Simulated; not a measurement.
Results of a calculation; reference values are marked as such.
Species: Fr+. Configuration: [Rn].

Level of theory: Dirac Kohn-Sham, BLYP, spin-unpolarised, spherical densities, point nucleus (a radial shooting solver on a logarithmic mesh with Libxc functionals).

Energy parts (hartree):
part                       energy
total                 -24329.7969
kinetic                29033.3062
electron-nucleus      -62133.3582
Hartree                 9204.3516
exchange-correlation    -434.0965

Orbitals (lengths in bohr, moments of r in powers of bohr):
orbital  occ.  eigenvalue (hartree)      <r^2>
1s1/2       2             -3719.964  0.0003051
2s1/2       2             -679.9663   0.004539
2p1/2       2             -654.3339   0.003164
2p3/2       4             -547.3566   0.004337
3s1/2       2             -167.8185    0.02936
3p1/2       2             -156.2214    0.02654
3p3/2       4             -131.9469    0.03276
3d3/2       4             -113.2615    0.02477
3d5/2       6             -108.2054    0.02644
4s1/2       2             -40.72123     0.1384
4p1/2       2             -35.59692     0.1392
4p3/2       4             -29.45505     0.1684
4d3/2       4             -21.20232     0.1710
4d5/2       6             -20.06036     0.1807
4f5/2       6              -9.27057     0.1840
4f7/2       8              -8.99056     0.1892
5s1/2       2              -8.29981     0.6298
5p1/2       2              -6.41971     0.7001
5p3/2       4              -5.10187     0.8548
5d3/2       4              -2.39780      1.181
5d5/2       6              -2.21526      1.260
6s1/2       2              -1.22622      3.485
6p1/2       2              -0.75729      4.742
6p3/2       4              -0.58744      6.176
7s1/2       0              -0.22246      24.55
6d3/2       0              -0.15452      20.45

The highest occupied level is 6p3/2 at -15.985 eV. The density falls to 0.001 e/bohr^3 at r = 4.24 bohr.

Timing: the calculation behind this took 0.29 s of wall time on one thread (processor not recorded).
